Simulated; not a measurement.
Computed with an electronic-structure code on PBE0-D4/def2-TZVP structures; ΔE is electronic, products minus reactants. CCSD(T)/CBS adds triple-zeta CCSD(T) − MP2 to the extrapolated MP2 energy (def2 sets, frozen cores). This one scheme is used for every species, atoms too. DFT in def2-TZVPP. B3LYP here is the variant with VWN-RPA as its local correlation; programs differ in this. Open shells (•) are unrestricted, without spin–orbit coupling. Spin–orbit coupling would lower the free atoms: a little for Al, B, C. Each species was taken in one conformer, which may not be the lowest.

`[BH2][Al]([CH3])[CH2]C` → Al• + B• + 3 C• + 10 H•  (atomization)

Q: What is ΔE at CCSD(T)/CBS? (An estimate is asked.)

A: Computed: +55.26 eV.

Q: What do these levels give: B3LYP-D4, ωB97X-V, ωB97M-V, B3LYP, MP2/def2-QZVPP, CCSD/CBS(def2)? (Estimate.)

A: Computed: B3LYP-D4 55.44, ωB97X-V 55.47, ωB97M-V 55.50, B3LYP 55.03, MP2/def2-QZVPP 55.09, CCSD/CBS(def2) 54.71 eV.

Largest T1 diagnostic among the species: 0.018.

From PBE to PBE0 (25 % exact exchange), in def2-TZVPP and without D4, ΔE moves by −0.35 eV: exact exchange takes away binding that semilocal exchange gives to molecules. In def2-TZVPP, CCSD(T) changes the Hartree–Fock value by +11.50 eV (the triples alone add +0.55 eV) and MP2 changes it by +11.79 eV; breaking electron pairs costs correlation energy, which Hartree–Fock lacks.

For atomizations the MP2-based limit and the directly extrapolated one differ by several kJ/mol either way, and by 10 to 25 for some Ge, Se and Sn compounds, so smaller differences from it don't rank the levels.

Wall times of runs on species here (15 atoms): PBE0-D4/def2-TZVPP single point, 3.7 s; B3LYP-D4/def2-TZVPP single point, 6.5 s; wB97X-V/def2-TZVPP single point, 10 s; MP2/def2-QZVPP single point, 34 s; PBE0-D4/def2-TZVP relaxation, 60 s; CCSD(T)/def2-TZVPP single point, 16 min. They ran on 4 threads of Arm Neoverse V1. The hosts were shared, and the program was a development build.
